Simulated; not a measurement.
Values are calculated unless marked as measured or tabulated.
All-electron atom: Cd3+ in [Kr] 4d9 (the NIST ground configuration). Level of theory: non-relativistic Kohn-Sham, PBE, spin-polarised, spherical densities, point nucleus; open shells are filled with parallel spins first (spin-orbit coupling, left out, can overturn this in heavy ions); relativity is left out, which matters for an element this heavy (a radial shooting solver on a logarithmic mesh with Libxc functionals).

Unscreened Slater integrals over Kohn-Sham orbitals (cm^-1). They are taken over the spin-up orbitals. Empty in this configuration: 5s.

| integral | value |
|---|---|
| F0(4d,4d) | 167450 |
| F2(4d,4d) | 84109 |
| F4(4d,4d) | 55266 |
| F0(4d,4p) | 183390 |
| F2(4d,4p) | 92025 |
| G1(4d,4p) | 116730 |
| G3(4d,4p) | 71712 |
| F0(4d,4s) | 187880 |
| G2(4d,4s) | 88030 |
| F0(4d,5s) | 102120 |
| G2(4d,5s) | 14551 |
| F0(4p,4p) | 204620 |
| F2(4p,4p) | 107500 |
| F0(4p,4s) | 210850 |
| G1(4p,4s) | 144070 |
| F0(4p,5s) | 104970 |
| G1(4p,5s) | 7348.6 |
| F0(4s,4s) | 217750 |
| F0(4s,5s) | 105700 |
| G0(4s,5s) | 5056.1 |
| F0(5s,5s) | 84280 |

Derived for the open shells (J is the average intra-shell exchange parameter used in DFT+U). 4d: Racah B = F2/49 - 5 F4/441 = 1090 cm^-1, C = 35 F4/441 = 4386 cm^-1, C/B = 4.02, F4/F2 = 0.657, J = (F2 + F4)/14 = 9955 cm^-1.

Cost: the run behind this took 0.15 s (wall time) on one thread (processor not recorded).
